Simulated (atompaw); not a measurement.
Plane-wave convergence, PAW (atompaw) potential for Np

Np, PAW, made with atompaw 4.2.0.5 (PBE, scalar-relativistic). Core [Xe] 4f14 5d10, reference 5f4 6s2 6p6 6d1 7s2 7p0. Waves: 6s (bound): rc 1.90 bohr; 7s (bound): rc 3.00 bohr; 6p (bound): rc 2.50 bohr; 7p (bound, empty): rc 3.00 bohr; 6d (bound): rc 2.40 bohr; 6d channel at 4.5 Ry: rc 3.00 bohr; 5f (bound): rc 3.00 bohr; 5f channel at 0.2 Ry: rc 3.00 bohr. Local part: troulliermartins scheme with l = 4 at 0 Ry, radius 2.95 bohr. Core correction: smooth core density matched at 2.40 bohr. Augmentation charge: besselshape compensation charge, radius 2.95 bohr; PAW radius 3.00 bohr; waves and projectors: custom rrkj gramschmidtortho.

The pseudo-atom Hamiltonian at the reference potential is diagonalised in spherical Bessel functions j_l(qr) that vanish at 20 bohr, with q² up to the cutoff. All-electron valence levels (Ry): 6s -3.6717, 7s -0.3164, 6p -1.7634, 7p -0.0836, 6d -0.1663, 5f -0.3140.

Q: How do the lowest levels (Ry) of each channel move with the cutoff, and are there ghosts?

A:

```
cutoff (Ry)     s #1     s #2     p #1     p #2     d #1    d #2     f #1    f #2  Σ f·Δε (mRy)
          8  -3.6298  -0.3163  -1.7485  -0.0659  -0.1347  0.0512  -0.2572  0.0947         432.1
         10  -3.6591  -0.3163  -1.7580  -0.0729  -0.1556  0.0497  -0.2856  0.0947         182.0
         12  -3.6682  -0.3163  -1.7622  -0.0799  -0.1631  0.0493  -0.3075  0.0947          43.0
         15  -3.6708  -0.3164  -1.7631  -0.0832  -0.1655  0.0492  -0.3136  0.0947           6.2
         21  -3.6715  -0.3164  -1.7633  -0.0834  -0.1663  0.0491  -0.3138  0.0947           1.7
         25  -3.6715  -0.3164  -1.7634  -0.0835  -0.1663  0.0491  -0.3140  0.0947           0.7
         30  -3.6716  -0.3164  -1.7634  -0.0835  -0.1663  0.0491  -0.3140  0.0947           0.5
         35  -3.6716  -0.3164  -1.7634  -0.0835  -0.1663  0.0491  -0.3140  0.0947           0.2
        400  -3.6717  -0.3164  -1.7634  -0.0835  -0.1663  0.0491  -0.3140  0.0947           0.0
```

Result: no extra level below or beside the all-electron valence levels (s, p, d, f tested); 10 mRy is reached at 15 Ry and 1 mRy at 25 Ry.

The atompaw run behind this took 14 s of wall time on one thread (processor not recorded).
